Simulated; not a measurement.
Values are calculated unless marked as measured or tabulated.
All-electron atom: Am XXXI in [Kr] 4d10 4f14 5s2 5p3 (the NIST ground configuration). Code: a radial shooting solver on a logarithmic mesh with Libxc functionals. Model: non-relativistic Kohn-Sham, PBE, spin-polarised, spherical densities, point nucleus; open shells are filled with parallel spins first (spin-orbit coupling, left out, can overturn this in heavy ions); relativity is left out, which matters for an element this heavy.

Radial electron density D(r) = 4 pi r^2 rho(r):

```
   r/bohr * D(r) (the largest magnitude, 177, reaches the edge; | marks zero)
 0.001523 |   *
 0.001983 |      *
 0.002582 |         *
 0.003362 |             *
 0.004378 |                   *
 0.005701 |                          *
 0.007423 |                                *
 0.009589 |                                    *
  0.01249 |                                     *
  0.01626 |                                    *
  0.02117 |                                   *
  0.02757 |                                       *
   0.0359 |                                                *
  0.04674 |                                                      *
  0.06086 |                                                   *
  0.07925 |                                              *
   0.1032 |                                                  *
   0.1344 |                                                    *
    0.175 |                                        *
   0.2278 |                                  *
   0.2967 |                                      *
   0.3863 |                           *
    0.503 |           *
    0.655 |    *
   0.8529 | *
    1.111 *
    1.446 *
    1.883 *
```

D(r) has 4 maxima, at r = 0.0120, 0.0490, 0.123, 0.290 bohr, and minima at 0.0202, 0.0812, 0.217 bohr, inside which lie 1.90, 11.42, 31.36 electrons.

Timing: the run behind this took 0.23 s (wall time) on one thread (processor not recorded).
